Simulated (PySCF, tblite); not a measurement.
C7H9NO.
Geometry (GFN2-xTB, Å), atoms numbered from 1 in this order:
```xyz
18
C7H9NO angstrom
C      1.812   -3.549    0.619
C      1.673   -2.383    0.373
C      1.552   -0.955    0.156
O      2.022   -0.129    0.909
N      0.873   -0.663   -0.980
C      0.582    0.688   -1.391
C     -0.926    0.976   -1.392
C     -1.489    0.924   -0.006
C     -2.068    1.943    0.597
H      1.925   -4.575    0.816
H      0.493   -1.417   -1.532
H      0.989    0.859   -2.395
H      1.089    1.347   -0.683
H     -1.428    0.232   -2.020
H     -1.097    1.961   -1.828
H     -1.373   -0.022    0.506
H     -2.190    2.896    0.107
H     -2.449    1.872    1.601
```

Method used: PBE0/pcSseg-1 in PySCF (dipole) on a GFN2-xTB geometry, gas phase.

Take the most abundant isotopes and a rigid rotor. The values belong to one conformer with, in the numbering `[CH:1]#[C:2][C:3](=[O:4])[NH:5][CH2:6][CH2:7][CH:8]=[CH2:9]`, C2–C3–N5–C6 178°, C3–N5–C6–C7 -115°, N5–C6–C7–C8 66°, C6–C7–C8–C9 119°.

(1) Give the principal moments of inertia and the rotational constants in MHz.

(2) What kind of rotor is it?

(3) Is it planar, by Δ = Ic − Ia − Ib?

(4) List the rotational levels J(Ka,Kc) to J = 5 (cm⁻¹).

(5) Predict some low-J microwave lines.

(6) Estimate the classical rotational partition function at 25 K, 298.15 K and 500 K.

Answers

(1) Ia = 162.26, Ib = 616.20, Ic = 641.62 u·Å²; 505379 MHz·u·Å²/I gives A = 3115, B = 820.2, C = 787.7 MHz.

(2) A near-prolate asymmetric top. Ray's parameter κ = (2B − A − C)/(A − C) = -0.972; −1 is the prolate and +1 the oblate limit.

(3) Not planar: Δ = Ic − Ia − Ib = -136.83 u·Å². For a rigid frame Δ = −2 Σ m c², so Σ m c² = 68.42 u·Å² lies off the ab plane: 8.71 from hydrogen and 59.71 from heavier atoms. The atom farthest from that plane is 1.54 Å away.

(4) Above 0(0,0):
J = 1: 1(0,1) 0.0536, 1(1,1) 0.1302, 1(1,0) 0.1313
J = 2: 2(0,2) 0.1609, 2(1,2) 0.2363, 2(1,1) 0.2396, 2(2,1) 0.4692, 2(2,0) 0.4692
J = 3: 3(0,3) 0.3217, 3(1,3) 0.3956, 3(1,2) 0.4021, 3(2,2) 0.6301, 3(2,1) 0.6302, 3(3,1) 1.0155, 3(3,0) 1.0155
J = 4: 4(0,4) 0.5361, 4(1,4) 0.6079, 4(1,3) 0.6188, 4(2,3) 0.8446, 4(2,2) 0.8448, 4(3,2) 1.2301, 4(3,1) 1.2301, 4(4,1) 1.7696, 4(4,0) 1.7696
J = 5: 5(0,5) 0.8041, 5(1,5) 0.8733, 5(1,4) 0.8896, 5(2,4) 1.1127, 5(2,3) 1.1131, 5(3,3) 1.4982, 5(3,2) 1.4982, 5(4,2) 2.0378, 5(4,1) 2.0378, 5(5,1) 2.7315, 5(5,0) 2.7315

(5) The dipole components are |μa| = 0.42 D, |μb| = 2.00 D, |μc| = 3.31 D. The squared components, which scale the intensities, stand as 0.02 : 0.37 : 1.00 (a : b : c). Some lines, for components of 0.1 D or more:

```csv
type,branch,"J(Ka,Kc)",MHz,lower level (cm⁻¹)
a,R,"5(3,3) ← 4(3,2)",8040,1.230
c,Q,"5(3,3) ← 5(2,3)",11545,1.113
b,Q,"5(3,2) ← 5(2,3)",11545,1.113
b,Q,"4(3,1) ← 4(2,2)",11550,0.845
c,R,"3(2,2) ← 2(1,2)",11805,0.236
b,Q,"5(4,2) ← 5(3,3)",16174,1.498
b,Q,"4(4,1) ← 4(3,2)",16175,1.230
c,R,"3(3,0) ← 2(2,0)",16377,0.469
b,R,"5(3,2) ← 4(2,3)",19595,0.845
c,R,"4(4,0) ← 3(3,0)",22607,1.016
```

(6) Point group C1, symmetry number σ = 1; q = (√π/σ)·√((kT/h)³/(ABC)), k/h = 20836.6 MHz/K: 14900 at 25 K, 612000 at 298.15 K, 1330000 at 500 K.

Its GFN2-xTB frequencies are all real (lowest 34 cm⁻¹). Constants of a rigid frame at the computed geometry: no zero-point averaging, no centrifugal distortion. Quadrupole hyperfine structure (14N) is left out.

One of the runs behind this, the PBE0/pcSseg-1 NMR shielding run (18 atoms in its input), took 34 s on one thread (processor not recorded).
